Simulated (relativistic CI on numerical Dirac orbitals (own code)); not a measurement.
## Pa³⁹⁺: q coefficients and field-shift factors

Calculated at this level of theory: Dirac-Coulomb-Breit CI, separate exchange-only KLI orbitals for each configuration, derivatives by finite differences, unscaled Slater integrals, QED left out (own radial code, finite nucleus).

Configuration list (outside the closed core [Kr] 4d10): 4f6, 4f5 5s, 4f4 5s2. Levels of other configurations are missing.

With x = (α/α₀)² − 1 an excitation energy changes as ω = ω₀ + qx; K = 2q/ω₀ is the relative enhancement. Terms are leading LS components, so labels can repeat. The field-shift factor is F = δν/δ⟨r²⟩ for the transition from the lowest level.

Lowest level 4f6 5D_0.

```
   Level  ω₀ (cm⁻¹)  q (cm⁻¹)  F (GHz/fm²)
4f6 5D_1    66602.0     95560         8.95
4f6 7F_2   107961.0    132900         12.8
4f6 3H_6   128407.0     91350         10.1
4f6 7F_3   131673.2    140100         13.9
4f6 7F_4   147432.3    143000         14.5
4f6 7F_5   153556.0    135700         14.1
4f6 7F_0   158009.9    183600         17.8
4f6 3F_2   187117.1    145100         15.4
4f6 7F_6   188206.3    186500         18.8
4f6 3G_3   199922.4    162500         17.1
4f6 7F_1   200197.6    203500         20.3
4f6 7F_4   213179.1    171900         18.1
4f6 5L_7   215064.0    177900         18.7
```

At this charge energies of transitions that change n are usually good to better than 1 %, and those within a shell (Δn = 0) to a few per cent. Terms inside the open d or f shell come out 10 to 20 % too wide with unscaled integrals.

Question: Which transition from the lowest level has the largest |K|?

Answer: 4f6 5D_1 at 66602.0 cm⁻¹, K = 2.87.
